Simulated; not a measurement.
Cu2+, configuration [Ar] 3d8 4d1 (not the ground configuration).

Calculated with a radial shooting solver on a logarithmic mesh with Libxc functionals: scalar-relativistic Kohn-Sham, PBEsol, spin-unpolarised, spherical densities, finite nucleus; Fermi nuclear charge, rms radius 3.8823 fm.

Energy parts (eV):
part                       energy
total                  -44937.787
kinetic                 45604.101
electron-nucleus      -107260.911
Hartree                 18486.557
exchange-correlation    -1767.533

Orbitals (lengths in bohr, moments of r in powers of bohr; <r^-3> diverges for s and p1/2; r(90%) holds 90 % of the orbital's charge):
orbital  occ.  eigenvalue (eV)  r(90%)      <r>  <r^-3>
1s          2        -8881.548  0.0932  0.05217       -
2s          2        -1100.691   0.364   0.2354       -
2p          6        -955.6083   0.338   0.2065   705.1
3s          2        -152.4512    1.06   0.7061       -
3p          6        -109.7348    1.14   0.7373   92.14
3d          8         -41.0430    1.46   0.8595   9.051
4d          1         -10.1991    5.76    3.903  0.4845

The highest occupied level is 4d at -10.199 eV. Summed over all electrons, <r^2> = 30.30 bohr^2, which gives a Langevin (diamagnetic) susceptibility term of -24 x 10^-6 cm^3/mol. The density falls to 0.001 e/bohr^3 at r = 4.41 bohr.

The run behind this took 0.09 s (wall time) on one thread (processor not recorded).
